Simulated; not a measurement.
Og, configuration [Rn] 5f14 6d10 7s2 7p6 (a chosen configuration; the ground configuration is not known). Method: Dirac Kohn-Sham, exchange-only LDA, spin-unpolarised, spherical densities, point nucleus; computed with a radial shooting solver on a logarithmic mesh with Libxc functionals.

Radial electron density D(r) = 4 pi r^2 rho(r):

r (bohr),D(r) (e/bohr)
0.0018,174.1
0.002112,189.9
0.002478,204.6
0.002908,217.2
0.003413,226.9
0.004005,232.6
0.0047,233.7
0.005471,230.2
0.006421,222.2
0.007535,211.1
0.008842,199.2
0.01038,189.6
0.01218,185.6
0.01429,189.5
0.01677,201.5
0.01968,218.4
0.02309,234.1
0.0271,241.5
0.0318,236.5
0.03732,221.4
0.0438,206.3
0.05139,203.3
0.06031,217.4
0.07078,239.2
0.08306,248.6
0.09747,232.5
0.1144,200.3
0.1342,178.7
0.1575,182.9
0.1848,196.8
0.2169,188.8
0.2546,150.7
0.2987,107.8
0.3506,86.79
0.4114,86.00
0.4828,84.94
0.5665,72.72
0.6648,55.02
0.7802,40.25
0.9083,30.82
1.066,23.76
1.251,17.91
1.468,12.95
1.723,9.020
2.021,6.129
2.372,4.088
2.784,2.656
3.267,1.642
3.834,0.9351
4.499,0.4739
5.279,0.2069
6.195,0.07544
7.27,0.02231
8.532,0.005189
10.01,0.0009182

D(r) has 5 maxima, at r = 0.00452, 0.0275, 0.0817, 0.192, 0.442 bohr, and minima at 0.0123, 0.0490, 0.141, 0.380 bohr, inside which lie 2.37, 10.40, 30.21, 64.16 electrons.

Timing: the run behind this took 0.27 s of wall time on one thread (processor not recorded).
